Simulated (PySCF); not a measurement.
Constitutional and geometric isomers with formula C2H7BO. All species are isolated molecules in the gas phase. One relaxed conformer stands for each flexible species; it need not be the lowest. Strings in code marks are SMILES.

Level of theory: PBE0-D4/def2-TZVP in PySCF. Delta-SCF ions had no search for a lower state. Excitations are Tamm–Dancoff values on a coarser integration grid. The basis has no diffuse functions, so Rydberg states are missing or too high.

| species | HOMO–LUMO gap (eV) | S1–T1 gap (TDA) (eV) | vertical ionisation energy (Delta-SCF) (eV) |
|---|---|---|---|
| `B[C@@H](C)O` | 6.16 | 0.45 | 10.16 |
| `BCOC` | 6.17 | 0.23 | 9.87 |
| `CB(C)O` (C–B–O–H torsion 2°) | 9.10 | 0.60 | 10.65 |
| `BOCC` (B–O–C–C torsion 115°) | 8.22 | 0.63 | 10.92 |
| `CCBO` (C–C–B–O torsion 0°, C–B–O–H torsion 0°) | 8.62 | 0.61 | 10.65 |
| `CBOC` (C–B–O–C torsion 180°) | 8.62 | 0.59 | 10.67 |
